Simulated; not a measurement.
The numbers below are computed, except where a source is named.
All-electron atom: Es0.25- in [Rn] 5f10.25 6d1 7s2 (fractional occupations, a model configuration). Level of theory: scalar-relativistic Kohn-Sham, PBE, spin-unpolarised, spherical densities, point nucleus (a radial shooting solver on a logarithmic mesh with Libxc functionals).

Unscreened Slater integrals over Kohn-Sham orbitals (hartree).

F0(6d,6d): 0.25054
F2(6d,6d): 0.11713
F4(6d,6d): 0.073660
F0(6d,7s): 0.24095
G2(6d,7s): 0.10253
F0(6d,5f): 0.34439
F2(6d,5f): 0.085108
F4(6d,5f): 0.041293
G1(6d,5f): 0.044657
G3(6d,5f): 0.032293
G5(6d,5f): 0.023987
F0(6d,6p): 0.33151
F2(6d,6p): 0.12700
G1(6d,6p): 0.12522
G3(6d,6p): 0.076921
F0(7s,7s): 0.23749
F0(7s,5f): 0.30520
G3(7s,5f): 0.014440
F0(7s,6p): 0.29662
G1(7s,6p): 0.027628
F0(5f,5f): 0.81751
F2(5f,5f): 0.40161
F4(5f,5f): 0.26120
F6(5f,5f): 0.19147
F0(5f,6p): 0.63651
F2(5f,6p): 0.27508
G2(5f,6p): 0.17774
G4(5f,6p): 0.13083
F0(6p,6p): 0.55969
F2(6p,6p): 0.30461

Derived for the open shells (J is the average intra-shell exchange parameter used in DFT+U). 5f: F4/F2 = 0.650, F6/F2 = 0.477, J = (286 F2 + 195 F4 + 250 F6)/6435 = 0.03320 hartree. 6d: Racah B = F2/49 - 5 F4/441 = 0.001555 hartree, C = 35 F4/441 = 0.005846 hartree, C/B = 3.76, F4/F2 = 0.629, J = (F2 + F4)/14 = 0.01363 hartree.

The run behind this took 0.36 s of wall time on one thread (processor not recorded).
